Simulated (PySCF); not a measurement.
# Substituent effects on chemical shifts

Parent skeleton `[N:1]#[C:2][SiH:3]1[SiH2:4][CH2:5][SiH2:6]1`; one hydrogen on atom 3 is replaced by X. Hydrogens on one atom are averaged.

[PySCF: structure optimised with GFN2-xTB; NMR shieldings at PBE0/pcSseg-1/GIAO; one averaged value for each set of equivalent atoms; one conformer; isolated molecule; non-relativistic]

δ = σ(ref) − σ, references computed at the same level: ¹⁵N against NH3; TMS for ¹³C, ²⁹Si, ¹H.

Parent (X = H): N1 378.8, C2 122.0, Si3 -67.7, Si4/Si6 -48.7, C5 -7.2, H(Si4)/H(Si6) 4.86, H(C5) 0.90 ppm. Effects are Δδ = δ(X) − δ(H), positive for deshielding.

**Question.** Give Δδ (ppm) for X = COCH3, CN, COOH, CHCl2, NHCH3, CF3, NHCOCH3, allyl, propynyl.

**Answer.** 
| X | SMILES | N1 | C2 | Si3 | Si4/Si6 | C5 | H(Si4)/H(Si6) | H(C5) |
| --- | --- | --- | --- | --- | --- | --- | --- | --- |
| COCH3 | CC(=O)[Si]1(C#N)[SiH2]C[SiH2]1 | -1.8 | +3.2 | +9.5 | +3.0 | -0.5 | -0.03 | -0.01 |
| CN | N#C[Si]1(C#N)[SiH2]C[SiH2]1 | +0.8 | -2.3 | +8.6 | +8.6 | +0.2 | +0.13 | +0.05 |
| COOH | N#C[Si]1(C(=O)O)[SiH2]C[SiH2]1 | -1.7 | +0.1 | +21.5 | +4.0 | -0.1 | +0.08 | +0.05 |
| CHCl2 | N#C[Si]1(C(Cl)Cl)[SiH2]C[SiH2]1 | -2.0 | +0.5 | +60.0 | +6.8 | -2.0 | +0.10 | -0.11 |
| NHCH3 | CN[Si]1(C#N)[SiH2]C[SiH2]1 | -9.8 | +2.9 | +60.3 | +6.7 | -7.6 | +0.08 | -0.53 |
| CF3 | N#C[Si]1(C(F)(F)F)[SiH2]C[SiH2]1 | +2.1 | -1.7 | +42.8 | +8.0 | -0.7 | +0.12 | -0.03 |
| NHCOCH3 | CC(=O)N[Si]1(C#N)[SiH2]C[SiH2]1 | -8.9 | +3.8 | +36.7 | +14.3 | -4.2 | +0.05 | -0.13 |
| allyl | C=CC[Si]1(C#N)[SiH2]C[SiH2]1 | -4.7 | +2.1 | +41.2 | -1.8 | -2.9 | -0.08 | -0.24 |
| propynyl | CC#C[Si]1(C#N)[SiH2]C[SiH2]1 | -9.6 | +1.1 | +11.8 | +6.0 | -2.2 | -0.01 | -0.15 |

**Question.** Which position responds most, and to which substituents?

**Answer.** Si3: from +8.6 ppm with CN to +60.3 ppm with NHCH3.

Experimental scales use liquid or dissolved standards, which lie at an offset from isolated NH3 (liquid NH3: subtract about 20 ppm). Unscaled 15N shifts of sp2 nitrogen come out 20 to 40 ppm too high even then.

Time and hardware: 10 timed runs behind this (PBE0/pcSseg-1 NMR shielding; inputs of 13 to 20 atoms) needed 33 to 63 s of wall time each (median 50 s), on one thread of various Arm Neoverse processors. The hosts were shared with other jobs.
